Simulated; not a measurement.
Neutral radon, configuration [Hg] 6p5 7s1 (not the ground configuration). All-electron calculation, Dirac Kohn-Sham, PBE, spin-unpolarised, spherical densities, finite nucleus; open shells fill j = l - 1/2 first; Fermi nuclear charge, rms radius 5.6915 fm. Program: a radial shooting solver on a logarithmic mesh with Libxc functionals.

Unscreened Slater integrals over Kohn-Sham orbitals (cm^-1). Large and small components are both included.

F0(7s1/2,7s1/2): 34526
F0(7s1/2,6p3/2): 42991
G1(7s1/2,6p3/2): 4856.3
F0(7s1/2,6p1/2): 43551
G1(7s1/2,6p1/2): 2854.1
F0(7s1/2,6s1/2): 44114
G0(7s1/2,6s1/2): 1473.7
F0(6p3/2,6p3/2): 79903
F2(6p3/2,6p3/2): 43079
F0(6p3/2,6p1/2): 84889
G2(6p3/2,6p1/2): 43965
F0(6p3/2,6s1/2): 89990
G1(6p3/2,6s1/2): 52259
F0(6p1/2,6p1/2): 91260
F0(6p1/2,6s1/2): 98047
G1(6p1/2,6s1/2): 65750
F0(6s1/2,6s1/2): 107010

Timing: the calculation behind this took 0.15 s of wall time on one thread (processor not recorded).
